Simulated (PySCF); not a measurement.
Computed properties of CH₆AlNO, SMILES [CH3][Al]([NH2])[OH]

Al(Me)(OH)(NH2) (CH₆AlNO), SMILES [CH3][Al]([NH2])[OH]. The structure is a stationary point at B3LYP-D3(BJ)/def2-SVP. One conformer was computed; it need not be the lowest. All values are computed for the isolated molecule unless a solvent is named; none is compared with measurement here.

**Structure.** The optimised structure has Cs symmetry. All 24 harmonic modes at B3LYP-D3(BJ)/def2-SVP (PySCF) are real, so it is a minimum. With heavy atoms numbered as in [Al:1]([CH3:2])([OH:6])[NH2:8], the shortest bond between them is Al1–O6 at 1.711 Å and the longest Al1–C2 at 1.947 Å.

**Vibrations.** The strongest infrared lines (harmonic, unscaled, degenerate partners summed) lie at 406 cm⁻¹ (239 km/mol, H 79 %, N 19 %), 906 cm⁻¹ (164 km/mol, Al 49 %, O 30 %, N 11 %, H 10 %), 822 cm⁻¹ (162 km/mol, Al 43 %, N 29 %, H 16 %). The softest mode is at 46 cm⁻¹ and the zero-point energy is 46.5 kcal/mol.

**Electronic structure.** M06-2X/def2-TZVP (PySCF) places the frontier levels at -8.72 and 0.66 eV, a gap of 9.38 eV, and gives a dipole moment of 1.84 D and a mean polarisability of 46.5 bohr³.

**Excitations.** TDA-M06-2X/def2-SVPD (PySCF) has S1 at 6.05 eV (205 nm, f = 0.049, weak); the most intense of the 10 singlets computed lies at 7.21 eV (f = 0.13). T1 (TDA) is at 5.80 eV, 0.25 eV under S1. No vertical singlet excitation falls in the visible range (under 3.1 eV).

**NMR.** GIAO shifts at B3LYP/pcSseg-1 (PySCF) (non-relativistic, atoms alike by connectivity averaged): ¹³C at -17.7 ppm against TMS; ¹H from -0.2 to 1.7 ppm against TMS.
